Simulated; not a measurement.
C7H14O can be A, `C[C@H]1CC[C@H](O)CC1`, or B, `CCCCCCC=O`.

Gas-phase electronic energies from the program, PBE0-D4/def2-TZVP geometries. CCSD(T)/CBS is the MP2 limit (def2-TZVPP, def2-QZVPP) plus CCSD(T) − MP2 in def2-TZVPP, frozen cores. Functionals use def2-TZVPP. Each species was taken in one conformer, which may not be the lowest.

Task: Which is lower in electronic energy at CCSD(T)/CBS, and by how much? (Best estimate.)

Result: Computed: A, by 14.6 kcal/mol.

Task: Give E(B) − E(A) in kcal/mol with PBE-D4, MP2/def2-TZVPP, CCSD(T)/def2-SVP, BLYP-D4, ωB97M-V, HF/def2-TZVPP, B2PLYP. (Estimate.)

Result: the program gave: PBE-D4 12.2, MP2/def2-TZVPP 15.7, CCSD(T)/def2-SVP 11.4, BLYP-D4 6.9, ωB97M-V 14.0, HF/def2-TZVPP 6.8, B2PLYP 10.0. None reverses the order clearly.

Largest T1 diagnostic: 0.011.

Leaving LDA and LC-ωPBE aside and taking each functional with its dispersion term where it has one, the values, not all of them listed here, spread over 10.2 kcal/mol, from BLYP-D4 to PBE-QIDH. LDA lies +11.7 kcal/mol from PBE without D4. At CCSD(T), def2-SVP lies −3.2 kcal/mol from the extrapolated value and def2-TZVPP −0.9 kcal/mol.

Wall times of runs on species here (22 atoms): CCSD(T)/def2-SVP single point (2 runs), 2.3 to 2.6 s each; CCSD(T)/def2-TZVPP single point (2 runs), 25 to 32 s each. They ran on one NVIDIA H100 GPU, with 2 threads of AMD EPYC 7R13. The hosts and some GPUs were shared with other jobs. The program was a development build.
